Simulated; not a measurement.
Reactions of `[OH][Ta]([OH])([OH])([OH])[Cl]`.

Gas-phase electronic energies from the program, PBE0-D4/def2-TZVP geometries. CCSD(T)/CBS is the MP2 limit (def2-TZVPP, def2-QZVPP) plus CCSD(T) − MP2 in def2-TZVPP, frozen cores. This one scheme is used for every species. DFT in def2-TZVPP. B3LYP here is the variant with VWN-RPA as its local correlation; programs differ in this. Elements past krypton have def2 core potentials. For Ge, Ta outer-core shells are correlated without core-valence functions, which leaves a few kJ/mol of doubt a bond. Scalar relativity is left out up to krypton. Each species was taken in one conformer, which may not be the lowest.

```json
{"reaction": "`[OH][Ta]([OH])([OH])([OH])[Cl]` + `OB(O)O[SiH3]` → `[OH][Ta]([OH])([OH])([OH])[OH]` + `OB(Cl)O[SiH3]`", "B3LYP-D4 (kJ/mol)": "78", "r2SCAN-D4 (kJ/mol)": "80", "CCSD/CBS(def2) (kJ/mol)": "77", "HF/CBS(def2) (kJ/mol)": "87", "CCSD(T)/CBS(def2) (kJ/mol)": "77"}
{"reaction": "`[OH][Ta]([OH])([OH])([OH])[Cl]` + `CN([SiH3])[SiH2]Cl` → `[OH][Ta]([OH])([OH])([Cl])[Cl]` + `CN([SiH3])[SiH2]O`", "B3LYP-D4 (kJ/mol)": "-7", "r2SCAN-D4 (kJ/mol)": "-8", "CCSD/CBS(def2) (kJ/mol)": "-10", "HF/CBS(def2) (kJ/mol)": "-15", "CCSD(T)/CBS(def2) (kJ/mol)": "-11"}
{"reaction": "`[OH][Ta]([OH])([OH])([OH])[Cl]` + H–F → `[OH][Ta]([OH])([OH])([OH])[F]` + HCl", "B3LYP-D4 (kJ/mol)": "-23", "r2SCAN-D4 (kJ/mol)": "-22", "CCSD/CBS(def2) (kJ/mol)": "-19", "HF/CBS(def2) (kJ/mol)": "-35", "CCSD(T)/CBS(def2) (kJ/mol)": "-14"}
{"reaction": "`[OH][Ta]([OH])([OH])([OH])[Cl]` + `Cl[SiH]1[O][GeH2]1` → `[OH][Ta]([OH])([OH])([Cl])[Cl]` + `O[SiH]1[O][GeH2]1`", "B3LYP-D4 (kJ/mol)": "-16", "r2SCAN-D4 (kJ/mol)": "-17", "CCSD/CBS(def2) (kJ/mol)": "-19", "HF/CBS(def2) (kJ/mol)": "-26", "CCSD(T)/CBS(def2) (kJ/mol)": "-20"}
```

Largest T1 diagnostic: 0.018, for `[OH][Ta]([OH])([OH])([OH])[Cl]`.

Wall-clock times of runs on species here (2 to 13 atoms): CCSD(T)/def2-QZVPP single point (2 runs), 0.75 to 0.95 s each on 2 threads; PBE0-D4/def2-TZVP vibrational analysis (9 runs), 1.2 s to 2.7 min each on 2 to 8 threads, plus one NVIDIA H100 GPU for one of the runs. They ran on various AMD EPYC, Arm Neoverse and Intel Xeon processors (where recorded). Some hosts and some GPUs were shared, so the times are rough. The program was a development build.
